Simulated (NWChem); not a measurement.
Species: AlH$_{4}$SO$_{2}$Cl; SMILES of its parts S.[OH][Al]([OH])[Cl]

```xyz
9

Al     0.5961    -0.1449     0.0443
Cl    -0.8319    -1.7253    -0.2168
O      1.0622     0.2991     1.6439
H      1.8259    -0.1392     2.0406
O      1.7196     0.0992    -1.2361
H      1.6476    -0.4535    -2.0247
S     -0.9542     1.8301    -0.1526
H     -1.5414     1.6541     1.0498
H     -0.0636     2.7264     0.3232
```
Atoms are numbered in this order, from 1.

Level: B3LYP/6-31G* (spherical d) (NWChem), optimised geometry, unscaled harmonic frequencies. 

Q: List the harmonic frequencies with IR intensities, and the thermochemistry.

A: 
| frequency (cm⁻¹) | IR intensity (km/mol) |
|---|---|
| 64 | 0.9 |
| 102 | 33.5 |
| 113 | 2.7 |
| 159 | 58.0 |
| 186 | 28.8 |
| 196 | 7.0 |
| 237 | 40.1 |
| 290 | 59.2 |
| 324 | 164.3 |
| 450 | 92.7 |
| 502 | 23.0 |
| 543 | 6.9 |
| 694 | 203.6 |
| 709 | 206.0 |
| 781 | 134.8 |
| 904 | 92.0 |
| 1245 | 0.3 |
| 2694 | 0.9 |
| 2710 | 1.0 |
| 3826 | 50.6 |
| 3829 | 50.4 |

| Item | Value |
|---|---|
| zero-point energy | 29.4 kcal/mol |
| thermal correction to the enthalpy at 298.15 K (with zero-point energy) | 35.8 kcal/mol |
| heat capacity Cv | 29.3 cal/(mol K) |
| entropy at 298.15 K and 1 atm (symmetry number 1) | 94.5 cal/(mol K) |
| dipole moment | 2.97 D |

Rigid rotor and harmonic oscillator; modes under 100 cm⁻¹ make the entropy uncertain.
